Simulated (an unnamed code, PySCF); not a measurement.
**A small calculation by hand: transport gap, exciton binding and injection barriers**

C2H4BN3, SMILES C1=NB(N)N=C1.

Geometry optimised at B3LYP-D3(BJ)/def2-SVP. The structure was generated by enumeration, and PubChem lists no compound with its InChIKey, so it may never have been made. One conformer was computed; it need not be the lowest.

Gas-phase, vertical values: ionisation energy 9.38 eV and electron affinity 0.67 eV from ΔSCF with PBE/def2-TZVPD (unnamed code); S1 2.65 eV and T1 2.28 eV from TDA-PBE/def2-SVPD (PySCF). Assume, for the exercise, a film of permittivity 3.0, a cavity radius of 5.0 Å and electrodes of work function 5.0 eV (anode) and 4.2 eV (cathode), with aligned vacuum levels.

**Question.** Work out the fundamental gap and exciton binding energy in the gas phase, the levels in the film by Born's model, the injection barriers and the thermal weight of S1 against T1 at 298 K.

**Answer.** 
Fundamental gap IE − EA = 8.71 eV; exciton binding = gap − S1 = 6.06 eV.
Born polarisation P = (14.3996 eV Å / 2r)(1 − 1/ε) = 0.96 eV. Film: IE = 8.42 eV, EA = 1.63 eV, transport gap 6.79 eV; with S1 unchanged the binding falls to 4.14 eV.
Hole barrier IE − Φ(anode) = 3.42 eV; electron barrier Φ(cathode) − EA = 2.57 eV (a negative value means no barrier, and the level would pin).
ΔE(ST) = S1 − T1 = 0.37 eV, and the triplet has three sublevels, so the ratio S1/T1 is (1/3) exp(−ΔE/kT) = 1.9e-7 with kT = 0.02569 eV: too wide a gap for thermal return to the singlet. All inputs carry the errors of their functional, and relaxed states would shift them.
